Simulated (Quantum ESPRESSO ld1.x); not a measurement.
Results of a calculation; reference values are marked as such.
Problem. These are the eigenvalues of the occupied orbitals of an atom or ion with whole-number occupations (eV). Code: ld1.x of Quantum ESPRESSO 7.5. Model: scalar-relativistic Kohn-Sham, PBE, spin-unpolarised, spherical densities, point nucleus.

| orbital | eigenvalue |
|---|---|
| 1s | -143043 |
| 2s | -27678.1 |
| 2p | -22192.9 |
| 3s | -7204.44 |
| 3p | -5712.71 |
| 3d | -4595.77 |
| 4s | -1956.76 |
| 4p | -1472.00 |
| 4d | -1046.43 |
| 4f | -616.086 |
| 5s | -486.710 |
| 5p | -331.317 |
| 5d | -185.244 |
| 6s | -105.445 |
| 6p | -67.5632 |
| 5f | -51.5332 |

Which element is it, and in what charge state? The configuration may be excited.

Solution. Z = 100, fermium, charge +4: Fm4+ in [Rn] 5f10. The list shows which subshells hold electrons but not how many an open one holds; the 1s level, -5256.7 hartree, gives Z - s = 102.5 by -(Z - s)^2/2, which with screening and relativity narrows Z to a few neighbours, and the depths of the outer levels then fix element, charge and occupations together.

Time and hardware: the calculation behind this took 1.1 s (wall time) on one thread (processor not recorded).
